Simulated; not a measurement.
A structure relaxed at r2SCAN-D4/def2-SVP, charge 0, quartet:

Cartesian coordinates in Å:
```
Mo 1.015 -0.746 -0.628
C 1.860 1.170 0.405
C 2.509 1.041 -0.856
C 3.272 -0.171 -0.833
C 3.094 -0.777 0.444
C 2.225 0.050 1.220
H 1.194 1.983 0.700
H 2.422 1.725 -1.700
H 3.862 -0.572 -1.658
H 3.513 -1.732 0.762
H 1.903 -0.140 2.244
Cl 0.571 -3.022 -0.084
Cl 0.443 -0.831 -2.940
N -1.065 -0.265 -0.160
C -1.766 0.600 -0.924
C -3.044 1.027 -0.574
C -3.626 0.544 0.601
C -2.906 -0.367 1.378
C -1.634 -0.752 0.965
H -1.276 0.921 -1.848
H -3.574 1.726 -1.227
H -4.629 0.863 0.900
H -3.324 -0.788 2.296
H -1.041 -1.488 1.516
```

Q: Give its formula, name or SMILES.

A: MoCpCl2(py) (C10H10Cl2MoN).

Q: Summarise the bond lengths by kind (pairs closer than 1.2 times the sum of covalent radii, bridged metal pairs left out).

A: 9 × C–C 1.39 to 1.43 Å; 5 × C–Mo 2.33 to 2.35 Å; 2 × Cl–Mo 2.38 Å; 2 × C–N 1.35 Å; 1 × Mo–N 2.19 Å; 10 × C–H 1.09 Å. The metal has 8 neighbours: C 2.33 Å, C 2.34 Å, C 2.34 Å, C 2.34 Å, C 2.35 Å, Cl 2.38 Å, Cl 2.38 Å, N 2.19 Å.

In the def2 sets Mo takes a core potential; there is no spin–orbit coupling.

Time and hardware: the r2SCAN-D4/def2-SVP relaxation behind this (24 atoms in its input) took 42 s on one NVIDIA H100 GPU, with 2 threads of AMD EPYC 7R13. The host and GPU were shared with other jobs. The program was a development build.
